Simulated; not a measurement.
Rn4+, configuration [Hg] 6p1 7p1 (not the ground configuration). All-electron calculation, Dirac Kohn-Sham, LDA (Slater exchange, Perdew-Wang correlation), spin-unpolarised, spherical densities, point nucleus; open shells are shared between the two j in proportion to 2j + 1. Program: a radial shooting solver on a logarithmic mesh with Libxc functionals.

Spin-orbit splittings of the eigenvalues, e(l+1/2) - e(l-1/2), with zeta = 2 splitting/(2l+1) and mean radii in bohr:

| shell | occ. | splitting (eV) | zeta (eV) | <r> j=l-1/2 | <r> j=l+1/2 |
|---|---|---|---|---|---|
| 2p | 6 | 2749 | 1833 | 0.05104 | 0.06047 |
| 3p | 6 | 621.7 | 414.4 | 0.1533 | 0.1704 |
| 3d | 10 | 130.2 | 52.08 | 0.1475 | 0.1527 |
| 4p | 6 | 156.5 | 104.4 | 0.3564 | 0.3918 |
| 4d | 10 | 29.16 | 11.66 | 0.3925 | 0.4036 |
| 4f | 14 | 7.050 | 2.014 | 0.4043 | 0.4101 |
| 5p | 6 | 33.12 | 22.08 | 0.8094 | 0.8931 |
| 5d | 10 | 4.554 | 1.822 | 1.045 | 1.077 |
| 6p | 1 | 5.706 | 3.804 | 1.913 | 2.096 |
| 7p | 1 | 1.633 | 1.089 | 3.864 | 4.116 |

Timing: the calculation behind this took 0.28 s of wall time on one thread (processor not recorded).
